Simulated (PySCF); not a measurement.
Two species compared at the same levels of theory.

First species: C6H11O2P.
Cartesian coordinates in Å at the GFN2-xTB level; atoms count from 1:
```xyz
20
C6H11O2P angstrom
O     -0.4087    0.9913    1.5708
P     -0.0493    0.6109    0.1995
O      0.4382    1.9034   -0.6410
C     -1.4027   -0.0790   -0.7949
C     -2.3200   -1.0214   -0.0750
C     -2.7819    0.3569   -0.4021
C      1.3231   -0.5807    0.0415
C      2.3775   -0.5128    1.1052
C      2.6972   -0.0769   -0.2828
H      0.2822    2.6753   -0.0931
H     -1.1818   -0.2510   -1.8389
H     -2.0901   -1.2339    0.9589
H     -2.7317   -1.8567   -0.6222
H     -2.8604    1.0591    0.4153
H     -3.5173    0.4929   -1.1807
H      1.0283   -1.5522   -0.3330
H      2.7975   -1.4363    1.4752
H      2.2508    0.2486    1.8613
H      3.3319   -0.7056   -0.8902
H      2.8120    0.9789   -0.4767
```

Second species: C₇H₁₅N.
SMILES: `CC(C)=C[C@@H](C)CN`

Levels: PBE0/pcSseg-1 for dipole moment, HOMO energy, LUMO energy and HOMO–LUMO gap; GFN2-xTB for rotational constant A and rotational constant C. Geometries: GFN2-xTB. All species are isolated and taken at one optimised geometry, non-relativistic unless stated; the electronic structure was computed with PySCF and density fitting.

Dipoles, sizes and rotational constants follow the conformer. The torsions of the flexible species, by atom-mapped SMILES:
- `[O:1]=[P:2]([OH:3])([CH:4]1[CH2:5][CH2:6]1)[CH:7]1[CH2:8][CH2:9]1`: O1–P2–C4–C5 -40°, O1–P2–C7–C8 -31°, H–O3–P2–O1 -7°
- `[CH3:1][C:2]([CH3:3])=[CH:4][C@@H:5]([CH3:6])[CH2:7][NH2:8]`: C2–C4–C5–C6 130°, C4–C5–C7–N8 177°, H–N8–C7–C5 64°, H–N8–C7–C5 -56°

```csv
property,column X,column Y
dipole moment,2.42 D,1.53 D
HOMO energy,-7.81 eV,-6.33 eV
LUMO energy,1.09 eV,0.72 eV
HOMO–LUMO gap,8.90 eV,7.05 eV
rotational constant A,2.618 GHz,3.487 GHz
rotational constant C,0.917 GHz,0.917 GHz
```

Problem. Which column belongs to which species?

Solution. Column X is the first species and column Y the second. The first has 20 atoms and 78 electrons, the second 23 and 64.

Problem. How does each property change from the first species to the second?

Solution. dipole moment -0.89 D; HOMO energy +1.48 eV; LUMO energy -0.37 eV; HOMO–LUMO gap -1.85 eV; rotational constant A +0.869 GHz; rotational constant C 0.000 GHz.

On the first: The dipole equals about 8.1 × 10⁻³⁰ C·m (1 D = 3.33564 × 10⁻³⁰ C·m). GFN2-xTB frequencies show an imaginary mode (50i cm⁻¹), so this geometry is no minimum at that level.

On the second: The dipole matches unit charges of opposite sign 0.32 Å apart (1 e·Å = 4.8032 D).

Run times: of two timed runs behind this (PBE0/pcSseg-1 NMR shielding; inputs of 20 to 23 atoms), the shorter took 44 s of wall time and the longer 79 s, on one thread (processor not recorded).
